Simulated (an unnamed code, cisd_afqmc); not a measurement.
Species: BHF$_{2}$, charge 0, singlet. BHF2 (difluoroborane, SMILES FBF).
B3LYP-D3(BJ)/def2-TZVP minimum from the unnamed code:
```
B
F 1 1.3177
F 1 1.3177 2 118.08
H 1 1.1868 2 120.96 3 180.00
```
Charge 0, spin multiplicity 1.

Atomisation energy term by term, kcal/mol (programs: unnamed code, cisd_afqmc). UHF or UKS for unpaired electrons; spin-orbit terms are left out. Cores are frozen in correlated methods. Rows without X2C or -DK are non-relativistic. AFQMC/CISD: phaseless, guided by CISD from CCSD amplitudes; bars are statistical, one sigma. Outlying blocks are dropped, and bars are widened where a walk drifts. Over all cases where full CI ran beside it in this data, AFQMC minus full CI had a median of +0.1 mEh and passed +0.4 mEh in a tenth of the cases. CBS(X,Y): correlation extrapolated as X^-3, Hartree-Fock from the larger set (Q,5: extrapolated as (X+1)exp(-9√X)). A bracket is a step between two methods taken in the basis named. 'core' is core correlation in cc-pwCVTZ, 'X2C' scalar relativity in cc-pVTZ-DK, both at CCSD(T). Where a partner has so few electrons that a lower coupled-cluster level is exact, that level stands in.

```json
[
 {"term": "Hartree-Fock", "basis": "CBS(cc-pVQZ,cc-pV5Z)", "kcal/mol": "321.00"},
 {"term": "CCSD correlation", "basis": "CBS(cc-pVQZ,cc-pV5Z)", "kcal/mol": "82.11"},
 {"term": "(T)", "basis": "CBS(cc-pVQZ,cc-pV5Z)", "kcal/mol": "6.29"},
 {"term": "CCSDT(Q) - CCSD(T)", "basis": "cc-pVDZ", "kcal/mol": "0.38"},
 {"term": "core correlation", "basis": "cc-pwCVTZ", "kcal/mol": "1.46"},
 {"term": "scalar relativity", "basis": "X2C, cc-pVTZ-DK", "kcal/mol": "-0.47"},
 {"term": "minus zero-point energy", "basis": "B3LYP-D3(BJ)/def2-TZVP, harmonic", "kcal/mol": "-11.22"},
 {"term": "sum: D0", "basis": "", "kcal/mol": "399.6"}
]
```

The step beyond CCSD(T) by other levels: AFQMC/CISD in cc-pVDZ 0.21 ± 0.34 kcal/mol.
